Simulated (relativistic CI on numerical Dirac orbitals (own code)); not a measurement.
## Crystal-field levels of Cf3+, 5f9

Calculated by Dirac-Coulomb-Breit CI, separate exchange-only KLI orbitals for each configuration, model QED, valence Slater integrals scaled by 0.7, one configuration in a parametric crystal field (own radial code).

Field parameters in Wybourne normalisation; cubic f-shell fields have B⁴₄ = √(5/14) B⁴₀ and B⁶₄ = −√(7/2) B⁶₀. The field is a parameter set, without covalency.

S and J are read from ⟨S²⟩ = S(S + 1) and ⟨J²⟩ = J(J + 1) of each level; they are not fictitious spins.

Oh, B40 = -3320, B60 = 1480 cm⁻¹, the lowest 10 levels:

```tsv
E (cm⁻¹)	Degeneracy	Irrep	S	J
0.0	4	Γ8	2.12	7.49
149	4	Γ8	2.13	7.49
208	2	Γ7	2.16	7.50
713	2	Γ6	2.14	7.47
725	4	Γ8	2.12	7.47
6048	4	Γ8	1.76	4.66
6334	4	Γ8	1.77	4.72
6533	4	Γ8	1.94	5.33
6863	2	Γ6	1.81	4.75
6959	2	Γ7	2.03	5.61
```

D3d, B20 = -2600, B40 = 3600, B43 = 2900, B60 = -940, B63 = 820, B66 = -480 cm⁻¹, the lowest 16 levels:

| E (cm⁻¹) | Degeneracy | Irrep | S | J |
| --- | --- | --- | --- | --- |
| 0.0 | 2 | Γ4 | 2.14 | 7.47 |
| 134 | 2 | Γ5+Γ6 | 2.14 | 7.47 |
| 382 | 2 | Γ4 | 2.14 | 7.47 |
| 758 | 2 | Γ4 | 2.13 | 7.47 |
| 1039 | 2 | Γ5+Γ6 | 2.13 | 7.48 |
| 1375 | 2 | Γ5+Γ6 | 2.13 | 7.47 |
| 1530 | 2 | Γ4 | 2.13 | 7.49 |
| 1627 | 2 | Γ4 | 2.12 | 7.49 |
| 6213 | 2 | Γ5+Γ6 | 1.78 | 4.78 |
| 6615 | 2 | Γ4 | 1.85 | 5.02 |
| 6761 | 2 | Γ4 | 1.82 | 4.86 |
| 6798 | 2 | Γ4 | 1.89 | 5.12 |
| 6872 | 2 | Γ5+Γ6 | 1.84 | 4.92 |
| 7232 | 2 | Γ5+Γ6 | 1.95 | 5.29 |
| 7258 | 2 | Γ4 | 1.90 | 5.13 |
| 7384 | 2 | Γ4 | 1.90 | 5.10 |

Principal g values of the ground doublet: 1.29, 9.97, 9.97.

The next free-ion level lies 6059 cm⁻¹ above the lowest; the field splits the ground level into components whose J stays near 15/2 as long as their spread is small against that gap.

Levels of this model without a field, named by their leading LS term (the scale mimics covalency, so terms lie below those of the real free ion): ⁶H°15/2 0, ⁴F°9/2 6059, ⁶F°11/2 6586, ⁶H°13/2 8278, ⁴D°3/2 10974, ⁶F°11/2 11806, ⁶H°9/2 12958, ⁶F°7/2 13335 cm⁻¹.
